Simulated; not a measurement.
Values are calculated unless marked as measured or tabulated.
All-electron atom: Rb23+ in [Ne] 3s2 3p2 (the NIST ground configuration).

Level of theory: scalar-relativistic Kohn-Sham, r2SCAN, spin-polarised, spherical densities, finite nucleus; open shells are filled with parallel spins first (spin-orbit coupling, left out, can overturn this in heavy ions); meta-GGA in the generalised Kohn-Sham scheme; Fermi nuclear charge, rms radius 4.2036 fm (a radial shooting solver on a logarithmic mesh with Libxc functionals).

Energy parts (eV):
| part | energy |
|---|---|
| total | -71902.749 |
| kinetic | 73869.923 |
| electron-nucleus | -157101.365 |
| Hartree | 13196.629 |
| exchange-correlation | -1867.936 |

Orbitals (lengths in bohr, moments of r in powers of bohr; r(max) is where P^2 peaks):
orbital  occ.  eigenvalue (eV)       <r^4>     <r^2>   r(max)  <1/r>
1s up       1        -16113.42  0.00001236  0.002188  0.02629  37.87
1s down     1        -16109.20  0.00001235  0.002187  0.02629  37.88
2s up       1        -3025.073    0.002228   0.03615   0.1486  8.563
2s down     1        -3023.047    0.002212   0.03607   0.1486  8.563
2p up       3        -2803.022    0.001585   0.02839   0.1188  8.337
2p down     3        -2798.945    0.001577   0.02837   0.1189  8.334
3s up       1        -1123.777     0.06957    0.2184   0.4121  3.344
3s down     1        -1108.476     0.07083    0.2202   0.4126  3.324
3p up       2        -1050.857     0.06706    0.2107   0.3988  3.238
3p down     0        -1035.718     0.06825    0.2123   0.3991  3.227
3d up       0        -950.1568     0.04840    0.1707   0.3253  3.078
3d down     0        -937.8666     0.04847    0.1704   0.3231  3.088
4s up       0        -560.2878      0.8629    0.7907   0.8371  1.752
4s down     0        -548.5801      0.8173    0.7667   0.8266  1.796
4p up       0        -531.3330      0.9038    0.8033   0.8414  1.703
4p down     0        -519.0097      0.8504    0.7750   0.8280  1.753
4f up       0        -472.6622      0.5019    0.5758   0.6235  1.584
4f down     0        -460.1997      0.4718    0.5599   0.6281  1.598

The highest occupied level is 3p up at -1050.9 eV. The density falls to 0.001 e/bohr^3 at r = 1.13 bohr. The electron density at the nucleus is 5.616e+04 e/bohr^3 (large components only). Spin moment in Bohr magnetons: 2.

Timing: the run behind this took 0.08 s (wall time) on one thread (processor not recorded).
